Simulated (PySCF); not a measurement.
How do the members of this family differ from one of them?

PySCF, PBE0/def2-SVPD, density fitting, gas phase; each molecule at its own PBE0-D3(BJ)/def2-SVP geometry, one conformer. Singlet excitations by full TDDFT with frozen cores, triplets by Tamm–Dancoff TDDFT and ionisation energies by ΔSCF, from the lowest of the holes tried. 

Torsions of the conformers computed, which needn't be the lowest (atom-mapped SMILES):
- `[BH3-:1][N+:2]#[C:3][CH2:4][O:5][CH:6]([CH3:7])[CH3:8]`: C3–C4–O5–C6 -86°, C4–O5–C6–C7 -165°
- `[BH3-:1][N+:2]#[C:3][CH2:4][C:5](=[O:6])[N:7]([CH3:8])[CH3:9]`: C3–C4–C5–O6 -122°, C4–C5–N7–C8 1°
- `[BH3-:1][N+:2]#[C:3][CH2:4][S@:5]([CH3:6])=[O:7]`: C3–C4–S5–C6 -60°
- `[BH3-:1][N+:2]#[C:3][CH2:4][O:5][CH:6]([F:7])[F:8]`: C3–C4–O5–C6 -80°, C4–O5–C6–F7 69°
- `[BH3-:1][N+:2]#[C:3][CH2:4][B:5]([O:6][CH3:7])[O:8][CH3:9]`: C3–C4–B5–O6 -50°, C4–B5–O6–C7 1°, C4–B5–O8–C9 179°

Reference: `[BH3-][N+]#CCC#N`, with HOMO energy -8.12 eV, LUMO energy -1.50 eV, lowest singlet excitation 5.26 eV, lowest triplet excitation 4.72 eV, mean polarisability 69.4 au, dipole moment 5.84 D and vertical ionisation energy 10.40 eV.

Changes against it:

| molecule | Δ HOMO energy (eV) | Δ LUMO energy (eV) | Δ lowest singlet excitation (eV) | Δ lowest triplet excitation (eV) | Δ mean polarisability (au) | Δ dipole moment (D) | Δ vertical ionisation energy (eV) |
| --- | --- | --- | --- | --- | --- | --- | --- |
| [BH3-][N+]#CC[S@](C)=O | +0.34 | -0.31 | -0.43 | -0.54 | +27.0 | -2.52 | -0.92 |
| [BH3-][N+]#CCOC(F)F | +0.22 | +0.11 | -0.14 | -0.10 | +4.6 | +1.08 | -0.23 |
| [BH3-][N+]#CCB(OC)OC | +0.63 | +0.98 | +0.41 | +0.38 | +30.0 | +1.39 | -0.78 |

Rows whose labels were lost:

```tsv
row	Δ HOMO energy (eV)	Δ LUMO energy (eV)	Δ lowest singlet excitation (eV)	Δ lowest triplet excitation (eV)	Δ mean polarisability (au)	Δ dipole moment (D)	Δ vertical ionisation energy (eV)
P	+0.44	+0.55	+0.08	+0.10	+27.1	+1.09	+0.37
Q	+0.41	+0.53	+0.21	+0.05	+33.0	+0.12	-1.01
```

Question: Which row belongs to which of `[BH3-][N+]#CCOC(C)C` and `[BH3-][N+]#CCC(=O)N(C)C`?

Answer: P = `[BH3-][N+]#CCOC(C)C` and Q = `[BH3-][N+]#CCC(=O)N(C)C`. P and Q are told apart most clearly by the vertical ionisation energy (+0.37 against -1.01 eV).

Question: Which row has the smallest HOMO–LUMO gap and which the largest, and does the HOMO or the LUMO shift more there?

Answer: Smallest, counted from the reference: `[BH3-][N+]#CC[S@](C)=O`, -0.65 eV (HOMO +0.34, LUMO -0.31), the larger shift being that of neither alone. Largest: `[BH3-][N+]#CCB(OC)OC`, +0.35 eV (HOMO +0.63, LUMO +0.98), the larger shift being that of the LUMO.

Timing: 6 timed runs behind this (TDDFT PBE0/def2-SVPD; inputs of 11 to 20 atoms) needed 36 s to 10 min of wall time each (median 4.7 min), on one thread of various Arm Neoverse and Intel Xeon processors (where recorded). Some hosts were shared with other jobs.
